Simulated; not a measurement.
One change: `[InH2][B]1CN1` becomes `CB1CN1`.

PBE0-D4/def2-TZVP geometries, multiplicity 1.

Elements past krypton have def2 core potentials.

```tsv
property	`[InH2][B]1CN1`
HOMO energy (ωB97M-V/def2-TZVPP) / eV	-9.23
size of the dipole moment (B3LYP/def2-TZVPP) / D	1.76
zero-point energy (PBE0-D4/def2-TZVP) / kJ/mol	150.3
LUMO energy (B3LYP/def2-TZVPP) / eV	-2.01
size of the dipole moment (PBE/def2-TZVPP) / D	1.88
size of the dipole moment (ωB97M-V/def2-TZVPP) / D	1.68
```

(1) What does the change do to each property? (Best estimate.)

Answers

(1) The calculation gave: 
```
                                          property  `CB1CN1`  shift
             HOMO energy (ωB97M-V/def2-TZVPP) / eV     -9.73  -0.50
  size of the dipole moment (B3LYP/def2-TZVPP) / D      0.78  -0.98
    zero-point energy (PBE0-D4/def2-TZVP) / kJ/mol     215.8   65.5
               LUMO energy (B3LYP/def2-TZVPP) / eV      0.71   2.72
    size of the dipole moment (PBE/def2-TZVPP) / D      0.84  -1.04
size of the dipole moment (ωB97M-V/def2-TZVPP) / D      0.80  -0.88
```

With PBE0 the HOMO falls by 0.27 eV and the LUMO rises by 2.69 eV, so the gap widens by about 2.96 eV. PBE moves the HOMO by -0.06 eV and ωB97M-V by -0.50 eV. The zero-point energy changes by 65.5 kJ/mol with +3 modes. Dipoles are sizes alone; their direction can turn.

B3LYP here is the variant with VWN-RPA as its local correlation; programs differ in this.

Positive LUMOs are unbound, so they and the gaps depend on the basis.

Wall-clock times of runs on species here (9 to 10 atoms): PBE0-D4/def2-TZVPP single point (2 runs), 2.8 to 3.1 s each; B97M-V/def2-TZVPP single point (2 runs), 11 to 12 s each; wB97M-V/def2-TZVPP single point (2 runs), 12 to 14 s each; PBE0-D4/def2-TZVP relaxation (2 runs), 21 to 55 s each; PBE0-D4/def2-TZVP vibrational analysis (2 runs), 2 to 2.4 min each. They ran on 2 threads of Arm Neoverse V1 or Arm Neoverse V2. The hosts were shared, and the program was a development build.
